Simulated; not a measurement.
Reactions of F3GeH3Sn, SMILES `[F][Sn]([F])([F])[GeH3]`.

Gas-phase electronic energies from the program, PBE0-D4/def2-TZVP geometries. CCSD(T)/CBS adds triple-zeta CCSD(T) − MP2 to the extrapolated MP2 energy (def2 sets, frozen cores). DFT in def2-TZVPP. def2 core potentials past Kr. For Ge, In, Sn outer-core shells are correlated without core-valence functions, which leaves a few kJ/mol of doubt a bond. Scalar relativity is left out up to krypton. Each species was taken in one conformer, which may not be the lowest.

```json
{"reaction": "`[F][Sn]([F])([F])[GeH3]` + `CNC` → `C[N](C)[GeH3]` + `[F][SnH]([F])[F]`", "LDA (SPW92) (kJ/mol)": "75"}
{"reaction": "`[F][Sn]([F])([F])[GeH3]` + `C=CC` → `C=C[CH2][GeH3]` + `[F][SnH]([F])[F]`", "LDA (SPW92) (kJ/mol)": "85"}
{"reaction": "`[F][Sn]([F])([F])[GeH3]` + `B[SiH2][SiH3]` → `B[SiH2][GeH3]` + `[F][Sn]([F])([F])[SiH3]`", "LDA (SPW92) (kJ/mol)": "3"}
{"reaction": "`[F][Sn]([F])([F])[GeH3]` + `CO[Si](F)(F)F` → `C[O][Sn]([F])([F])[GeH3]` + `F[Si](F)(F)F`", "LDA (SPW92) (kJ/mol)": "0"}
{"reaction": "`[F][Sn]([F])([F])[GeH3]` + `[NH2][InH][Cl]` → `[Cl][InH][GeH3]` + `[NH2][Sn]([F])([F])[F]`", "LDA (SPW92) (kJ/mol)": "32"}
```

(1) Give the CCSD(T)/CBS values in the same order. (An estimate is asked.)

Largest T1 diagnostic: 0.015, for `[F][SnH]([F])[F]`.

## Answers

(1) The program gave: 69, 81, 2, -6, 25 kJ/mol.

Wall times of runs on species here: PBE0-D4/def2-TZVP vibrational analysis (15 runs), 24 s to 3.4 min each. They ran on 2 to 4 threads of various AMD EPYC, Arm Neoverse and Intel Xeon processors (where recorded), plus one NVIDIA H100 GPU for one of the runs. Some shared hosts and GPUs; development build.
